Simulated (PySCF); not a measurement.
PySCF input for Co(Cp)(CO)2 (C₇H₅CoO₂), SMILES [O+]#[C-]->[Co+]<-[C-]#[O+].c1cc[cH-]c1 (of its parts, which are bonded in the computed structure), neutral, multiplicity 1, KT2/pcSseg-1. Coordinates come from a r2SCAN-D4/def2-SVP optimisation. The multiplicity is an assumed one; no other spin state was optimised. The isomer is the one that the SMILES or the coordinates give; other isomers of the formula were not compared.

```python
import numpy as np
from pyscf import gto, scf, dft
from pyscf.prop.nmr import rks as nmr

mol = gto.M(
    atom='''
    Co    0.09293591    0.05613422    0.10575022
    C    -0.37811796   -1.63693760   -0.99485353
    C    -0.01417511   -0.59858207   -1.88927596
    C    -0.90378537    0.49589467   -1.63677030
    C    -1.87080829    0.09995657   -0.64382902
    C    -1.53492153   -1.20852225   -0.23328367
    H     0.12026873   -2.60154979   -0.89391165
    H     0.81012775   -0.61068250   -2.60114889
    H    -0.87296629    1.46573785   -2.13513267
    H    -2.68337025    0.71528317   -0.25913903
    H    -2.04154220   -1.79643558    0.53216725
    O     1.12392834    2.69256856    0.61480989
    C     0.71278988    1.63028582    0.41881706
    O     1.45591834   -1.12885141    2.34598558
    C     0.90892497   -0.64838083    1.44845291
    ''',
    basis='pcSseg-1',
    charge=0,
    spin=0,
    max_memory=1600,
    verbose=3,
)
mf = dft.RKS(mol, xc='kt2').density_fit(auxbasis='def2-universal-jkfit')
mf.grids.level = 3
mf.conv_tol = 1e-10
mf.max_cycle = 100
mf.kernel()
n = nmr.NMR(mf)
n.verbose = 2
n.max_cycle_cphf = 60
sigma = n.kernel()
print('atom   isotropic/ppm   span/ppm')
for i, s in enumerate(sigma):
    w = np.linalg.eigvalsh((s + s.T) / 2)
    print(f'{mol.atom_symbol(i):2s}{i + 1:3d} {w.mean():14.3f} {w[2] - w[0]:11.3f}')
```

Log of the run:

```
converged SCF energy = -1816.58439388307
atom   isotropic/ppm   span/ppm
Co  1      -1691.293    1657.684
C   2        100.888     113.090
C   3        100.331     121.886
C   4        101.200     106.622
C   5        100.144     121.633
C   6        100.389     117.916
H   7         26.525      10.679
H   8         25.951      10.457
H   9         26.767      10.407
H  10         26.040      10.599
H  11         26.315      10.732
O  12        -76.096     716.260
C  13        -22.253     424.519
O  14        -74.074     722.619
C  15        -21.581     425.341
```

Self-consistency was reached.
